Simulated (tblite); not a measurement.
Compound: C7H15P.
Geometry (GFN2-xTB, Å), atoms numbered from 1 in this order:
```
atom  x, y, z in Å
C1     3.049    0.135    0.225
C2     1.920   -0.881    0.093
C3     0.591   -0.270   -0.367
C4    -0.019    0.673    0.668
C5    -1.305    1.336    0.184
C6    -2.423    0.322   -0.033
C7    -2.085   -0.667   -1.142
P8    -0.557   -1.674   -0.825
H9     3.986   -0.374    0.434
H10    3.165    0.698   -0.698
H11    2.859    0.836    1.035
H12    2.214   -1.641   -0.637
H13    1.770   -1.388    1.049
H14    0.769    0.287   -1.298
H15   -0.222    0.117    1.589
H16    0.706    1.455    0.908
H17   -1.111    1.866   -0.752
H18   -1.627    2.074    0.923
H19   -3.346    0.848   -0.295
H20   -2.605   -0.221    0.899
H21   -1.930   -0.139   -2.088
H22   -2.909   -1.370   -1.293
H23   -0.894   -1.994    0.501
```

Calculated harmonic vibrations of the isolated species, GFN2-xTB (tblite), most abundant isotopes, no scaling. Against measured fundamentals such values can be off by several per cent, at times by over 20. Modes of hydrogen on phosphorus can be 10 to 20 % off. One conformer, not necessarily the lowest.

Harmonic wavenumbers (cm⁻¹): 64.3, 99.5, 182.2, 200.6, 216.8, 305.1, 312.4, 353.5, 382.0, 407.6, 514.9, 675.2, 690.9, 756.3, 802.1, 819.0, 863.0, 879.5, 916.8, 927.2, 963.7, 988.8, 1031.7, 1057.9, 1079.4, 1086.4, 1121.0, 1136.2, 1151.1, 1178.1, 1214.0, 1227.0, 1245.4, 1262.8, 1283.8, 1299.9, 1340.4, 1343.2, 1352.7, 1357.6, 1414.8, 1446.2, 1480.1, 1485.2, 1486.9, 1495.6, 1503.7, 1509.9, 2222.4, 2881.4, 2931.9, 2944.8, 2946.3, 2948.7, 2951.0, 2957.2, 2966.1, 2966.3, 2969.6, 2976.3, 3030.9, 3033.8, 3042.0.

A = 2712, B = 1208, C = 901.7 MHz; mass 130.091 u (most abundant isotopes); point group C1, symmetry number 1.

Question: What is the zero-point energy?

Answer: ½Σν̃ = 44841 cm⁻¹ = 128.21 kcal/mol.

Question: Entropy at 273.15 K, 1 bar (ideal gas, RRHO, classical rotation)?

Answer: Translation 40.09, rotation 28.82, vibration 21.20: S = 90.1 cal/(mol K).

Question: And Cp and H(273.15 K) − H(0)?

Answer: Cp = 34.36 cal/(mol K), of which vibrations give 26.41 (their classical limit is 63 R = 125.2); H(273.15 K) − H(0) = 5.48 kcal/mol without the zero-point energy, 3.31 from vibrations.

Question: How do the functions run with temperature in this model?

Answer: 
```csv
T (K),S (cal/(mol K)),Cp (cal/(mol K)),H − H(0) (kcal/mol),G − H(0) (kcal/mol),ln q(vib)
100,66.4,16.4,1.14,-5.49,0.99
200,80.8,26.2,3.27,-12.88,2.98
300,93.5,37.6,6.45,-21.60,5.18
500,118.4,61.2,16.41,-42.80,9.98
800,152.9,85.4,38.70,-83.61,17.62
1000,173.1,96.0,56.90,-116.25,22.63
```

q(vib) and H(0) count from the zero-point level.

Question: What must be added to the electronic energy to get the Gibbs energy at 273.15 K and 1 bar?

Answer: ZPE + [H(273.15 K) − H(0)] − T·S = 128.21 + 5.48 − 24.61 = 109.08 kcal/mol.

Question: Blend soft modes into free rotors: weight 1/[1 + (100 cm⁻¹/ν̃)⁴] for the oscillator and the rest for a rotor with moment μB/(μ + B), μ = h/(8π²ν), B = 10⁻⁴⁴ kg m². What vibrational entropy results?

Answer: 20.17 cal/(mol K) in place of 21.20, which changes −T·S at 273.15 K by +0.28 kcal/mol.

Hindered rotation and anharmonicity are outside this model. Other conformers, if any are populated, would add a mixing term that is left out. The structure is chiral; the term R ln 2 for an equal mix with its mirror image is left out.

Timing: the GFN2-xTB harmonic vibrations run behind this (23 atoms in its input) took 0.79 s of wall time on one thread of Arm Neoverse V2. The host was shared with other jobs.
